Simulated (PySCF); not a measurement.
Species: C8H8O.
SMILES with atom numbers: `[CH3:1][c:2]1[cH:3][cH:4][cH:5][cH:6][cH:7][c:8]1=[O:9]` (hydrogens: H10, H11, H12 on C1; H13 on C3; H14 on C4; H15 on C5; H16 on C6; H17 on C7)

The same species was optimised twice, with GFN2-xTB and with PBE0-D3(BJ)/def2-SVP (PySCF), and the same property calculations (PySCF, gas phase) were run on both structures.

```json
{"coordinate": "C3–C4 (Å)", "GFN2-xTB": "1.416", "PBE0-D3(BJ)/def2-SVP": "1.428", "change": "+0.012"}
{"coordinate": "C5–C6 (Å)", "GFN2-xTB": "1.416", "PBE0-D3(BJ)/def2-SVP": "1.426", "change": "+0.010"}
{"coordinate": "C2–C3 (Å)", "GFN2-xTB": "1.358", "PBE0-D3(BJ)/def2-SVP": "1.368", "change": "+0.010"}
{"coordinate": "C2–C8 (Å)", "GFN2-xTB": "1.475", "PBE0-D3(BJ)/def2-SVP": "1.484", "change": "+0.009"}
{"coordinate": "C7–C8 (Å)", "GFN2-xTB": "1.455", "PBE0-D3(BJ)/def2-SVP": "1.464", "change": "+0.009"}
{"coordinate": "C6–C7 (Å)", "GFN2-xTB": "1.352", "PBE0-D3(BJ)/def2-SVP": "1.361", "change": "+0.009"}
{"coordinate": "C4–C5 (Å)", "GFN2-xTB": "1.358", "PBE0-D3(BJ)/def2-SVP": "1.364", "change": "+0.006"}
{"coordinate": "C8=O9 (Å)", "GFN2-xTB": "1.228", "PBE0-D3(BJ)/def2-SVP": "1.226", "change": "-0.002"}
{"coordinate": "C1–C2 (Å)", "GFN2-xTB": "1.495", "PBE0-D3(BJ)/def2-SVP": "1.494", "change": "-0.001"}
{"coordinate": "C3–C2–C8 (°)", "GFN2-xTB": "128.7", "PBE0-D3(BJ)/def2-SVP": "127.7", "change": "-1.0"}
{"coordinate": "C1–C2–C3 (°)", "GFN2-xTB": "119.1", "PBE0-D3(BJ)/def2-SVP": "119.7", "change": "+0.6"}
{"coordinate": "C2–C3–C4 (°)", "GFN2-xTB": "131.2", "PBE0-D3(BJ)/def2-SVP": "131.8", "change": "+0.6"}
{"coordinate": "C2–C8–O9 (°)", "GFN2-xTB": "119.2", "PBE0-D3(BJ)/def2-SVP": "118.6", "change": "-0.6"}
{"coordinate": "C2–C8–C7 (°)", "GFN2-xTB": "122.2", "PBE0-D3(BJ)/def2-SVP": "122.7", "change": "+0.5"}
{"coordinate": "C4–C5–C6 (°)", "GFN2-xTB": "127.6", "PBE0-D3(BJ)/def2-SVP": "127.2", "change": "-0.4"}
{"coordinate": "C1–C2–C8 (°)", "GFN2-xTB": "112.3", "PBE0-D3(BJ)/def2-SVP": "112.6", "change": "+0.3"}
{"coordinate": "C5–C6–C7 (°)", "GFN2-xTB": "129.3", "PBE0-D3(BJ)/def2-SVP": "129.5", "change": "+0.2"}
```

Rotational constants: A = 2676, B = 1638, C = 1023 MHz (GFN2-xTB) against A = 2657, B = 1617, C = 1012 MHz (PBE0-D3(BJ)/def2-SVP). Atoms that the bonding makes alike are paired by their places after alignment.

On the GFN2-xTB structure: lowest singlet, TDDFT (eV) 3.48 [B3LYP/def2-SVPD]; lowest triplet, Tamm–Dancoff (eV) 2.45 [B3LYP/def2-SVPD]; isotropic polarisability (au) 101.7 [B3LYP/def2-SVPD]; HOMO (eV) -6.63 [B3LYP/def2-SVPD]; LUMO (eV) -2.42 [B3LYP/def2-SVPD]; dipole (D) 4.15 [B3LYP/def2-SVPD]; HOMO (eV) -6.79 [PBE0/pcSseg-1]; LUMO (eV) -2.22 [PBE0/pcSseg-1]; dipole (D) 3.97 [PBE0/pcSseg-1]; GIAO shielding of C1 (ppm) 158.1 [PBE0/pcSseg-1]; GIAO shielding of C2 (ppm) 21.2 [PBE0/pcSseg-1]; GIAO shielding of C3 (ppm) 48.6 [PBE0/pcSseg-1]; GIAO shielding of C4 (ppm) 45.9 [PBE0/pcSseg-1]; GIAO shielding of C5 (ppm) 47.8 [PBE0/pcSseg-1]; GIAO shielding of C6 (ppm) 47.0 [PBE0/pcSseg-1]; GIAO shielding of C7 (ppm) 36.5 [PBE0/pcSseg-1]; GIAO shielding of C8 (ppm) -0.7 [PBE0/pcSseg-1].

Q: What do these properties become on the PBE0-D3(BJ)/def2-SVP structure?

A: 
```json
{"property": "lowest singlet, TDDFT (eV)", "level": "B3LYP/def2-SVPD", "on GFN2-xTB": "3.48", "on PBE0-D3(BJ)/def2-SVP": "3.47", "change": "-0.01"}
{"property": "lowest triplet, Tamm–Dancoff (eV)", "level": "B3LYP/def2-SVPD", "on GFN2-xTB": "2.45", "on PBE0-D3(BJ)/def2-SVP": "2.42", "change": "-0.03"}
{"property": "isotropic polarisability (au)", "level": "B3LYP/def2-SVPD", "on GFN2-xTB": "101.7", "on PBE0-D3(BJ)/def2-SVP": "103.2", "change": "+1.5"}
{"property": "HOMO (eV)", "level": "B3LYP/def2-SVPD", "on GFN2-xTB": "-6.63", "on PBE0-D3(BJ)/def2-SVP": "-6.63", "change": "0.00"}
{"property": "LUMO (eV)", "level": "B3LYP/def2-SVPD", "on GFN2-xTB": "-2.42", "on PBE0-D3(BJ)/def2-SVP": "-2.44", "change": "-0.02"}
{"property": "dipole (D)", "level": "B3LYP/def2-SVPD", "on GFN2-xTB": "4.15", "on PBE0-D3(BJ)/def2-SVP": "4.07", "change": "-0.08"}
{"property": "energy, GFN2-xTB geometry as zero (kcal/mol)", "level": "B3LYP/def2-SVPD", "on GFN2-xTB": "0.0", "on PBE0-D3(BJ)/def2-SVP": "-1.0", "change": "-1.0"}
{"property": "HOMO (eV)", "level": "PBE0/pcSseg-1", "on GFN2-xTB": "-6.79", "on PBE0-D3(BJ)/def2-SVP": "-6.78", "change": "+0.01"}
{"property": "LUMO (eV)", "level": "PBE0/pcSseg-1", "on GFN2-xTB": "-2.22", "on PBE0-D3(BJ)/def2-SVP": "-2.24", "change": "-0.02"}
{"property": "dipole (D)", "level": "PBE0/pcSseg-1", "on GFN2-xTB": "3.97", "on PBE0-D3(BJ)/def2-SVP": "3.89", "change": "-0.08"}
{"property": "energy, GFN2-xTB geometry as zero (kcal/mol)", "level": "PBE0/pcSseg-1", "on GFN2-xTB": "0.0", "on PBE0-D3(BJ)/def2-SVP": "-0.2", "change": "-0.2"}
{"property": "GIAO shielding of C1 (ppm)", "level": "PBE0/pcSseg-1", "on GFN2-xTB": "158.1", "on PBE0-D3(BJ)/def2-SVP": "156.9", "change": "-1.2"}
{"property": "GIAO shielding of C2 (ppm)", "level": "PBE0/pcSseg-1", "on GFN2-xTB": "21.2", "on PBE0-D3(BJ)/def2-SVP": "19.1", "change": "-2.1"}
{"property": "GIAO shielding of C3 (ppm)", "level": "PBE0/pcSseg-1", "on GFN2-xTB": "48.6", "on PBE0-D3(BJ)/def2-SVP": "46.5", "change": "-2.1"}
{"property": "GIAO shielding of C4 (ppm)", "level": "PBE0/pcSseg-1", "on GFN2-xTB": "45.9", "on PBE0-D3(BJ)/def2-SVP": "43.9", "change": "-2.0"}
{"property": "GIAO shielding of C5 (ppm)", "level": "PBE0/pcSseg-1", "on GFN2-xTB": "47.8", "on PBE0-D3(BJ)/def2-SVP": "46.0", "change": "-1.8"}
{"property": "GIAO shielding of C6 (ppm)", "level": "PBE0/pcSseg-1", "on GFN2-xTB": "47.0", "on PBE0-D3(BJ)/def2-SVP": "44.9", "change": "-2.1"}
{"property": "GIAO shielding of C7 (ppm)", "level": "PBE0/pcSseg-1", "on GFN2-xTB": "36.5", "on PBE0-D3(BJ)/def2-SVP": "34.9", "change": "-1.6"}
{"property": "GIAO shielding of C8 (ppm)", "level": "PBE0/pcSseg-1", "on GFN2-xTB": "-0.7", "on PBE0-D3(BJ)/def2-SVP": "-1.3", "change": "-0.6"}
```

The heavy atoms differ by 0.025 Å rms after alignment. Among bonds between heavy atoms C3–C4 changes most (+0.012 Å). Changes are differences of the printed values. Neither structure is proved a minimum here.

Wall-clock times with 17 atoms in the input: PBE0/pcSseg-1 NMR shielding (2 runs), 28 s each; PBE0-D3(BJ)/def2-SVP geometry optimisation, 62 s; TDDFT B3LYP/def2-SVPD (2 runs), 40 s to 3.2 min each. They ran on one thread (processor not recorded). The times give a sense of scale, and aren't a controlled comparison.
